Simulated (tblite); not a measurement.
Species: C6H13FSi.
Cartesian coordinates in Å at the GFN2-xTB level; atoms count from 1:
```xyz
21
C6H13FSi angstrom
C      1.909    1.968    0.346
C      1.623    0.885   -0.367
C      1.460    0.954   -1.856
Si     1.379   -0.809    0.433
C     -0.459   -1.328    0.161
F     -0.632   -1.601   -1.198
C     -1.468   -0.266    0.579
C     -2.909   -0.737    0.417
H      2.032    2.939   -0.111
H      2.038    1.931    1.415
H      1.530    1.979   -2.216
H      2.233    0.360   -2.341
H      0.500    0.539   -2.157
H      1.606   -0.752    1.880
H      2.215   -1.825   -0.213
H     -0.689   -2.274    0.665
H     -1.306    0.628   -0.028
H     -1.271   -0.005    1.620
H     -3.097   -1.018   -0.616
H     -3.101   -1.603    1.048
H     -3.603    0.054    0.693
```

Method: GFN2-xTB as coded in tblite; computed harmonic values from a numerical Hessian at the method's own geometry, unscaled. The method is semi-empirical: single wavenumbers can be off by several per cent or more. Modes of hydrogen on silicon can be 10 to 20 % off. One conformer, not necessarily the lowest.

Harmonic wavenumbers (cm⁻¹): 38.6, 48.0, 71.0, 107.8, 142.3, 178.9, 223.5, 231.3, 261.0, 335.8, 375.6, 410.1, 444.8, 500.2, 579.6, 639.0, 658.3, 687.4, 750.3, 757.2, 810.8, 908.9, 945.9, 964.5, 970.4, 1015.0, 1039.3, 1063.6, 1096.3, 1124.9, 1213.1, 1220.8, 1254.6, 1294.9, 1345.9, 1402.1, 1413.7, 1422.7, 1474.8, 1478.9, 1486.1, 1499.6, 1503.4, 1678.1, 2241.9, 2251.9, 2905.0, 2977.1, 2987.9, 3006.1, 3021.9, 3027.5, 3029.1, 3033.7, 3042.7, 3067.8, 3108.4.

A = 2359, B = 970.8, C = 942.8 MHz; mass 132.077 u (most abundant isotopes); point group C1, symmetry number 1.

**Question.** What is the zero-point energy?

**Answer.** ½Σν̃ = 37385 cm⁻¹ = 447.22 kJ/mol.

**Question.** Entropy at 350 K, 1 bar (ideal gas, RRHO, classical rotation)?

**Answer.** Translation 173.09, rotation 124.96, vibration 177.01: S = 475.1 J/(mol K).

**Question.** And Cp and H(350 K) − H(0)?

**Answer.** Cp = 202.62 J/(mol K), of which vibrations give 169.36 (their classical limit is 57 R = 473.9); H(350 K) − H(0) = 42.76 kJ/mol without the zero-point energy, 31.12 from vibrations.

**Question.** Which modes carry the vibrational entropy at 350 K?

**Answer.** 38.6 cm⁻¹: 23.63; 48.0 cm⁻¹: 21.82; 71.0 cm⁻¹: 18.58; 107.8 cm⁻¹: 15.15; 142.3 cm⁻¹: 12.89; 178.9 cm⁻¹: 11.05 J/(mol K); the other 51 give 73.88 together.

**Question.** How do the functions run with temperature in this model?

**Answer.** 
| T (K) | S (J/(mol K)) | Cp (J/(mol K)) | H − H(0) (kJ/mol) | G − H(0) (kJ/mol) | ln q(vib) |
| --- | --- | --- | --- | --- | --- |
| 50 | 254.0 | 62.8 | 2.32 | -10.38 | 0.90 |
| 100 | 306.0 | 89.6 | 6.15 | -24.45 | 2.57 |
| 298.15 | 444.5 | 179.5 | 32.85 | -99.67 | 9.00 |
| 373.15 | 488.4 | 212.6 | 47.56 | -134.67 | 11.30 |
| 500 | 557.6 | 261.4 | 77.73 | -201.07 | 15.09 |
| 750 | 677.9 | 331.5 | 152.47 | -355.92 | 22.18 |
| 1000 | 780.1 | 378.5 | 241.60 | -538.50 | 28.72 |

q(vib) and H(0) count from the zero-point level.

**Question.** Blend soft modes into free rotors: weight 1/[1 + (100 cm⁻¹/ν̃)⁴] for the oscillator and the rest for a rotor with moment μB/(μ + B), μ = h/(8π²ν), B = 10⁻⁴⁴ kg m². What vibrational entropy results?

**Answer.** 159.05 J/(mol K) in place of 177.01, which changes −T·S at 350 K by +6.29 kJ/mol.

**Question.** What must be added to the electronic energy to get the Gibbs energy at 350 K and 1 bar?

**Answer.** ZPE + [H(350 K) − H(0)] − T·S = 447.22 + 42.76 − 166.27 = 323.71 kJ/mol.

Hindered rotation and anharmonicity are outside this model. Other conformers, if any are populated, would add a mixing term that is left out. The structure is chiral; the term R ln 2 for an equal mix with its mirror image is left out.

Time and hardware: the GFN2-xTB harmonic vibrations run behind this (21 atoms in its input) took 0.68 s on one thread of Intel Xeon 6975P-C. The host was shared with other jobs.
